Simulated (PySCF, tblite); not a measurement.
Calcium 3-methylphenoxide, C7H7CaO (doublet state).
SMILES: `Cc1cccc([O][Ca])c1`

Jobs on this species (16 atoms, 77 electrons) with PySCF (density fitting) and tblite. Hardware of each: one thread, Arm Neoverse V2 (aarch64), no GPU, on a shared host. Times come from a shared host and carry two figures at best.

```
                                                                                                             level and settings                                                               work  basis functions  SCF cycles  wall time
UKS B3LYP, IGLO-III on C O, def2-TZVP with a decontracted core on Ca, pcH-1 on H, non-relativistic, mean-field spin-orbit, GIAO  unrestricted SCF, g, hyperfine, density and orbital grids written              421           ?          ?
                                                                                                                       GFN2-xTB                                      Hessian by finite differences                –           –          –
                                                                                             PBE0-D3(BJ)/def2-SVP, grid level 1       geometry optimisation from a GFN2-xTB start shaken at random              171         120    6.3 min
```

Fill in the missing figures.

- UKS B3LYP, IGLO-III on C O, def2-TZVP with a decontracted core on Ca, pcH-1 on H, non-relativistic, mean-field spin-orbit, GIAO; unrestricted SCF, g, hyperfine, density and orbital grids written: 5.1 min, 17 SCF cycles
